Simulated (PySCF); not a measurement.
Bond energies at CCSD(T)/def2-TZVPP beside a composite method

PySCF, lowest determinants of a PBE0 search. The composite is CCSD(T) extrapolated to the basis-set limit from two correlation-consistent sets, with core-valence (CV) and scalar-relativistic (SR) terms as its label shows; it has no spin–orbit coupling and nothing beyond (T).

| species | state (unpaired electrons) | De CCSD(T) (eV) | De composite (eV) | composite | dissociates to |
| --- | --- | --- | --- | --- | --- |
| CsH | singlet (closed shell) | 1.66 | 1.85 | CCSD(T)/CBS(TQ) | Cs + H |
| KH | singlet (closed shell) | 1.69 | 1.84 | CCSD(T)/CBS(TQ) | K + H |
| At2 | singlet (closed shell) | 1.70 | 1.81 | CCSD(T)/CBS(TQ) | At + At |
| PbS | singlet (closed shell) | 4.48 | 4.69 | CCSD(T)/CBS(DT)+CV | Pb + S |
| O2 | triplet (π ↑↑) | 4.94 | 5.19 | CCSD(T)/CBS(TQ)+CV+SR | O + O |
| NaB | triplet (σ ↑, π ↑) | 0.73 | 0.78 | CCSD(T)/CBS(DT)+CV+SR | Na + B |
| SeO | triplet (π ↑↑) | 4.31 | 4.54 | CCSD(T)/CBS(TQ)+CV | Se + O |
| CI | doublet (π ↑) | 2.83 | 2.96 | CCSD(T)/CBS(TQ)+CV | C + I |

Problem. Does CCSD(T) bind more or less than the composite, by how much on average, and where is the difference largest?

Solution. CCSD(T)/def2-TZVPP binds less on average, method and basis taken together: the mean signed difference is -0.17 eV and the mean absolute one 0.17 eV; it is largest for O2 (-0.25 eV).

The molecules are drawn from runs that passed checks on state, spin purity and fit, so the hardest cases are missing and the errors look smaller than over all diatomics.

Correlated steps freeze the inner cores (0 to 23 orbitals); shallow outer-core shells are correlated. UHF and ROHF references stand side by side, which adds small steps between rows. Spin–orbit coupling is left out, which matters for elements this heavy, above all for dissociation energies. Where the molecule has an RHF reference, its open-shell atoms are computed with UHF. The CCSD T1 diagnostic is raised in CI, PbS, a sign that a single reference may not be enough there. States were picked by a PBE0 search and need not be the measured ground states.
